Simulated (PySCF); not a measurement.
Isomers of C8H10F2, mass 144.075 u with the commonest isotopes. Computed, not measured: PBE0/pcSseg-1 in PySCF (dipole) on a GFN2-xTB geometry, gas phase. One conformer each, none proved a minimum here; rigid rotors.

Question: Order these by rotational constant B, smallest first.
A. `[F:1][CH:2]([F:3])[C@@H:4]1[CH2:5][C@@H:6]2[CH:7]=[CH:8][C@H:9]1[CH2:10]2` with F1–C2–C4–C5 -65°
B. `[CH2:1]=[C:2](/[CH:3]=[CH:4]\[F:5])[C:6](=[CH2:7])[CH2:8][CH2:9][F:10]` with C1–C2–C3–C4 165°, C1–C2–C6–C7 117°, C2–C6–C8–C9 -73°, C6–C8–C9–F10 178°
C. `[CH2:1]=[CH:2]/[C:3]([CH:4]=[C:5]([F:6])[F:7])=[CH:8]\[CH2:9][CH3:10]` with C1–C2–C3–C4 43°, C2–C3–C4–C5 25°, C3–C8–C9–C10 -109°
D. `[CH2:1]=[CH:2][C:3](=[CH2:4])[C:5](=[CH2:6])[CH2:7][CH:8]([F:9])[F:10]` with C1–C2–C3–C4 -173°, C2–C3–C5–C6 66°, C3–C5–C7–C8 69°, C5–C7–C8–F9 69°

Answer: C (669.4 MHz), D (911.6 MHz), B (955.7 MHz), A (1044 MHz).

Question: Order these by radius of gyration √(Σ m r²/M), smallest first.
A. `[F:1][CH:2]([F:3])[C@@H:4]1[CH2:5][C@@H:6]2[CH:7]=[CH:8][C@H:9]1[CH2:10]2` with F1–C2–C4–C5 -65°
B. `[CH2:1]=[CH:2]/[C:3]([CH:4]=[C:5]([F:6])[F:7])=[CH:8]\[CH2:9][CH3:10]` with C1–C2–C3–C4 43°, C2–C3–C4–C5 25°, C3–C8–C9–C10 -109°
C. `[CH2:1]=[C:2](/[CH:3]=[CH:4]\[F:5])[C:6](=[CH2:7])[CH2:8][CH2:9][F:10]` with C1–C2–C3–C4 165°, C1–C2–C6–C7 117°, C2–C6–C8–C9 -73°, C6–C8–C9–F10 178°
D. `[CH2:1]=[CH:2][C:3](=[CH2:4])[C:5](=[CH2:6])[CH2:7][CH:8]([F:9])[F:10]` with C1–C2–C3–C4 -173°, C2–C3–C5–C6 66°, C3–C5–C7–C8 69°, C5–C7–C8–F9 69°

Answer: A (2.052 Å), D (2.230 Å), C (2.258 Å), B (2.531 Å).

Question: Order these by dipole moment, smallest first.
A. `[CH2:1]=[CH:2][C:3](=[CH2:4])[C:5](=[CH2:6])[CH2:7][CH:8]([F:9])[F:10]` with C1–C2–C3–C4 -173°, C2–C3–C5–C6 66°, C3–C5–C7–C8 69°, C5–C7–C8–F9 69°
B. `[CH2:1]=[C:2](/[CH:3]=[CH:4]\[F:5])[C:6](=[CH2:7])[CH2:8][CH2:9][F:10]` with C1–C2–C3–C4 165°, C1–C2–C6–C7 117°, C2–C6–C8–C9 -73°, C6–C8–C9–F10 178°
C. `[CH2:1]=[CH:2]/[C:3]([CH:4]=[C:5]([F:6])[F:7])=[CH:8]\[CH2:9][CH3:10]` with C1–C2–C3–C4 43°, C2–C3–C4–C5 25°, C3–C8–C9–C10 -109°
D. `[F:1][CH:2]([F:3])[C@@H:4]1[CH2:5][C@@H:6]2[CH:7]=[CH:8][C@H:9]1[CH2:10]2` with F1–C2–C4–C5 -65°

Answer: C (1.81 D), A (2.08 D), D (2.39 D), B (2.74 D).

```tsv
SMILES	point group	Ia (u·Å²)	Ib (u·Å²)	Ic (u·Å²)	κ	μa (D)	μb (D)	μc (D)
FC(F)[C@@H]1C[C@@H]2C=C[C@H]1C2	C1	194.81	483.97	534.33	-0.88	2.37	0.32	0.19
C=C(/C=C\F)C(=C)CCF	C1	320.43	528.80	620.52	-0.63	2.68	0.48	0.37
C=CC(=C)C(=C)CC(F)F	C1	282.03	554.39	597.01	-0.86	1.92	0.81	0.06
C=C/C(C=C(F)F)=C\CC	C1	213.74	754.99	876.55	-0.90	1.76	0.06	0.41
```

Time and hardware: 4 timed runs behind this (PBE0/pcSseg-1 NMR shielding; inputs of 20 atoms) took 36 s to 3.6 min of wall time each, on one thread of Arm Neoverse V2 or Intel Xeon at 2.5 GHz (where recorded). Some hosts were shared with other jobs, which can slow a run.
